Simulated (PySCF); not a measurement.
## Correlation energy of Sn⁻ (tin, charge -1)

[Kr] 4d10 5s2 5p3, high-spin 4S determinant. Computed with PySCF 2.14 in def2-TZVPPD with the def2 core potential (28 electrons) (7s5p4d2f, 56 functions), with scalar relativity through the core potential. Frozen: nothing; 23 electrons correlated.

```csv
level,correlation energy (mhartree)
CCSD,-335.00
(T),-9.69
CCSD(T),-344.69
```

Diagnostics: T1 = 0.0096, D1 = 0.0347, largest double amplitude 0.033.

Cost of the coupled-cluster step: of the order of 40 core-seconds, for 23 correlated electrons.

The basis has no tight functions for the innermost shells, so their pair energies are far from complete.

This basis was not built for core-valence correlation, so the inner-shell part is incomplete.
